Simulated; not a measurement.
Harmonic frequencies (cm⁻¹) at PBE0-D4/def2-TZVP from the program: 124, 137, 221, 245, 267, 359, 680, 691, 715, 914, 970, 972, 1035, 1093, 1121, 1169, 1242, 1326, 1441, 1468, 1471, 1480, 1500, 1521, 2158, 2219, 2226, 2976, 2980, 3033, 3040, 3111, 3113.

(1) Which molecule is it?
A. `C=C[SiH2]O[SiH3]`
B. `CN(C)[SiH3]`
C. `CCN[SiH3]`
D. `CC[SiH2]N`

Results:

(1) B.

Wall times of runs on species here: PBE0-D4/def2-TZVP vibrational analysis (4 runs), 97 s to 5 min each. They ran on 4 threads of various AMD EPYC, Arm Neoverse and Intel Xeon processors (where recorded). Some shared hosts; development build.
